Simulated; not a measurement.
Reactions of `[SiH3]C[SiH2][SeH]`.

Isolated molecules relaxed with PBE0-D4/def2-TZVP; ΔE leaves out vibrations. CBS: MP2 limit from def2 TZ/QZ plus the TZ coupled-cluster correction, frozen cores. This one scheme is used for every species. Functionals use def2-TZVPP. Elements past krypton have def2 core potentials. For Hf, Se, Te outer-core shells are correlated without core-valence functions, which leaves a few kJ/mol of doubt a bond. Scalar relativity is left out up to krypton. One conformer a species, not always the lowest.

```csv
reaction,ωB97M-V (eV),ωB97X-V (eV),CCSD/CBS(def2) (eV),CCSD(T)/CBS(def2) (eV)
`[SiH3]C[SiH2][SeH]` + H–F → `FC[SiH3]` + `[SiH3][SeH]`,1.24,1.17,1.33,1.37
`[SiH3]C[SiH2][SeH]` + `N[SiH3]` → `[SiH3]N[SiH2][SeH]` + `C[SiH3]`,-0.60,-0.61,-0.62,-0.61
`[SiH3]C[SiH2][SeH]` + H₂O → `OC[SiH2][SeH]` + SiH₄,1.22,1.16,1.28,1.30
`[SiH3]C[SiH2][SeH]` + H₂Se → `[SeH][SiH2][SeH]` + `C[SiH3]`,-0.57,-0.58,-0.61,-0.60
`[SiH3]C[SiH2][SeH]` + NH₃ → `N[SiH2][SeH]` + `C[SiH3]`,-0.49,-0.50,-0.49,-0.46
`[SiH3]C[SiH2][SeH]` + `[F][Hf]([F])([F])[Cl]` → `[SiH3]C[SiH2]Cl` + `[F][Hf]([F])([F])[SeH]`,0.28,0.29,0.27,0.28
`[SiH3]C[SiH2][SeH]` + `O=CO` → `O=COC[SiH3]` + `[SiH3][SeH]`,1.16,1.09,1.17,1.17
`[SiH3]C[SiH2][SeH]` + `O=[C]([AlH2])O[SiH3]` → `O=C([SeH])O[SiH3]` + `[AlH2][SiH2]C[SiH3]`,0.79,0.73,0.85,0.80
`[SiH3]C[SiH2][SeH]` + `OCF` → `FCO[SiH2][SeH]` + `C[SiH3]`,-0.89,-0.90,-0.91,-0.88
`[SiH3]C[SiH2][SeH]` + H₂Te → `[SiH3]C[SiH2][TeH]` + H₂Se,0.04,0.03,0.01,0.00
```

Largest T1 diagnostic: 0.016, for `O=[C]([AlH2])O[SiH3]`.

Wall-clock times of runs on species here (2 to 13 atoms): PBE0-D4/def2-TZVPP single point (26 runs), 0.15 to 8.5 s each; wB97X-V/def2-TZVPP single point (26 runs), 0.4 to 14 s each; PBE0-D4/def2-TZVP relaxation (26 runs), 0.76 s to 2.2 min each; CCSD(T)/def2-TZVPP single point (26 runs), 0.25 s to 7.2 min each. They ran on 2 to 4 threads of various AMD EPYC, Arm Neoverse and Intel Xeon processors (where recorded). Some hosts were shared, and the program was a development build.
